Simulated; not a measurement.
All-electron atom: the rubidium ion Rb4+ in [Ar] 3d10 4s2 4p3.

Calculated with a radial shooting solver on a logarithmic mesh with Libxc functionals: scalar-relativistic Kohn-Sham, r2SCAN, spin-polarised, spherical densities, finite nucleus; open shells are filled with parallel spins first (spin-orbit coupling, left out, can overturn this in heavy ions); meta-GGA in the generalised Kohn-Sham scheme; Fermi nuclear charge, rms radius 4.2036 fm.

Energy parts (Ry):
total: -5954.33187
kinetic: 6098.76092
electron-nucleus: -14224.76402
Hartree: 2370.92214
exchange-correlation: -199.25091

Orbitals (lengths in bohr, moments of r in powers of bohr):
orbital	occ.	eigenvalue (Ry)	<r^2>
1s up	1	-1111.666	0.002189
1s down	1	-1111.627	0.002189
2s up	1	-152.6223	0.03723
2s down	1	-152.6142	0.03722
2p up	3	-135.5901	0.02942
2p down	3	-135.5607	0.02942
3s up	1	-26.26588	0.2974
3s down	1	-26.23375	0.2973
3p up	3	-20.73570	0.3127
3p down	3	-20.69588	0.3120
3d up	5	-11.62199	0.3354
3d down	5	-11.57094	0.3312
4s up	1	-5.99274	2.097
4s down	1	-5.59313	2.097
4p up	3	-4.62026	2.574
4p down	0	-4.21966	2.580
4d up	0	-2.62532	4.184
4d down	0	-2.21078	4.067
5s up	0	-2.07568	9.978

The highest occupied level is 4p up at -62.862 eV. The density falls to 0.001 e/bohr^3 at r = 3.01 bohr.

Run time: the run behind this took 0.22 s of wall time on one thread (processor not recorded).
